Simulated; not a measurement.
Molecule: 2,6-lutidine, C7H9N, net charge 0, singlet state. 
Structure (B3LYP-D3(BJ)/def2-TZVP minimum search):
```xyz
17

C     -2.4249    -1.0348     0.2028
C     -1.1566    -0.2538     0.0105
C     -1.1695     1.0580    -0.4622
C      0.0365     1.7237    -0.6174
C      1.2145     1.0660    -0.2986
C      1.1460    -0.2460     0.1685
C      2.3814    -1.0185     0.5326
N     -0.0187    -0.8831     0.3163
H     -3.3036    -0.4504    -0.0687
H     -2.5190    -1.3487     1.2440
H     -2.4039    -1.9416    -0.4044
H     -2.1071     1.5416    -0.7016
H      0.0581     2.7429    -0.9824
H      2.1728     1.5560    -0.4079
H      2.3345    -1.3323     1.5770
H      3.2849    -0.4281     0.3833
H      2.4496    -1.9252    -0.0714
```
Charge 0, spin multiplicity 1.

Basis-set convergence of Hartree-Fock and CCSD correlation energies (hartree) with the program. Cores are frozen in the correlated levels unless marked. No spin-orbit coupling. No relativistic terms.

The Hartree-Fock reference is unstable (checked in the largest basis), which strains HF and MP2. 

| basis | functions | E(HF) | E(corr, CCSD) |
|---|---|---|---|
| cc-pVDZ | 157 | -324.80186 | -1.15194 |
| cc-pVTZ | 366 | (withheld) | (withheld) |

Q: Some entries are withheld; supply them.

A: 
- cc-pVTZ, E(HF): -324.88431
- cc-pVTZ, E(corr, CCSD): -1.37035
